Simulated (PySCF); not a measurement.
Input of a response calculation (the driver script's job line, then coordinates in Å):

```
{"job": {"kind": "uv", "xc": "CAM-B3LYP", "basis": "def2-SVPD", "nstates": 8, "ntriplets": 3}, "charge": 0, "multiplicity": 1}
C     -0.592326     2.424288    -1.111503
C     -0.507909     1.489847    -0.370561
C     -0.401425     0.319728     0.489975
C      0.923874    -0.319644     0.313486
C      1.560867    -1.465340    -0.016477
C      2.358988    -0.322801     0.300133
O      3.401286     0.230298     0.451899
C     -1.542690    -0.665805     0.181102
F     -1.389835    -1.223435    -1.039681
F     -1.532940    -1.686852     1.071015
H     -0.666851     3.259071    -1.742510
H     -0.504960     0.634392     1.537840
H      1.428570    -2.484571    -0.303835
H     -2.535328    -0.189648     0.216952
```

Method: TDDFT CAM-B3LYP/def2-SVPD, vertical, gas phase, core orbitals frozen in the response in PySCF. Job line and output are in the format of a driver script around the code.

(1) Give the output.

Results:

(1) 
```
coarse grid: 13344 points
cycle   1  E = -542.9616459643  dE =  2.148e+00  |g| = 1.073e+00  |ddm| = 1.012e+01
cycle   2  E = -542.6100244482  dE =  3.516e-01  |g| = 1.774e+00  |ddm| = 3.747e+00
cycle   3  E = -543.1944723125  dE = -5.844e-01  |g| = 1.879e-01  |ddm| = 2.283e+00
cycle   4  E = -543.2001852318  dE = -5.713e-03  |g| = 9.262e-02  |ddm| = 3.598e-01
cycle   5  E = -543.2017611203  dE = -1.576e-03  |g| = 1.774e-02  |ddm| = 1.875e-01
cycle   6  E = -543.2018207495  dE = -5.963e-05  |g| = 6.652e-03  |ddm| = 3.995e-02
cycle   7  E = -543.2018309191  dE = -1.017e-05  |g| = 3.330e-03  |ddm| = 2.010e-02
cycle   8  E = -543.2018335648  dE = -2.646e-06  |g| = 6.682e-04  |ddm| = 6.707e-03
final grid: 134360 points
cycle   9  E = -543.3020023197  dE = -3.654e-05  |g| = 4.774e-03  |ddm| = 1.118e-01
cycle  10  E = -543.3019996723  dE =  2.647e-06  |g| = 6.324e-03  |ddm| = 1.476e-02
cycle  11  E = -543.3020064681  dE = -6.796e-06  |g| = 7.324e-04  |ddm| = 6.708e-03
cycle  12  E = -543.3020065624  dE = -9.425e-08  |g| = 3.159e-04  |ddm| = 1.644e-03
cycle  13  E = -543.3020065825  dE = -2.018e-08  |g| = 7.993e-05  |ddm| = 5.163e-04
cycle  14  E = -543.3020065841  dE = -1.613e-09  |g| = 1.682e-05  |ddm| = 2.156e-04
cycle  15  E = -543.3020065842  dE = -6.366e-11  |g| = 1.084e-05  |ddm| = 3.823e-05
converged SCF energy = -543.3020065842

Static polarisability (au): isotropic 79.124, principal 60.901 84.981 91.489

Singlet excitations
state   eV       nm        f      main configurations
  1   4.5221    274.2   0.00045   H->L 0.95
  2   5.6633    218.9   0.00007   H->L+7 0.49, H->L+4 0.14, H->L+8 0.09
  3   6.5238    190.0   0.00107   H-2->L 0.38, H-2->L+3 0.24, H-2->L+2 0.08
  4   6.6463    186.5   0.01650   H->L+1 0.51, H-1->L 0.18, H->L+5 0.18
  5   6.6886    185.4   0.08791   H-1->L 0.62, H->L+1 0.12
  6   6.8641    180.6   0.00377   H-3->L 0.26, H-2->L+2 0.25
  7   6.8777    180.3   0.00697   H-3->L+2 0.27, H-3->L 0.19, H-1->L+2 0.10
  8   7.3601    168.5   0.01138   H-2->L 0.19, H-2->L+3 0.17, H-5->L 0.15

Triplet excitations (Tamm-Dancoff, eV): 4.0982 4.7879 5.2717
```

Geometry: GFN2-xTB, one conformer, isolated molecule.

The SCF starts on a coarse grid; the energy jumps when the final grid takes over, and dE counts afresh there. H and L stand for HOMO and LUMO.

On one thread of an Arm Neoverse N1, on a shared host, this took 1.9 min.

The values belong to the conformer `[CH:1]#[C:2][C@H:3]([c:4]1[cH:5][c:6]1=[O:7])[CH:8]([F:9])[F:10]`: C2–C3–C4–C5 -123°, C2–C3–C8–F9 69°.
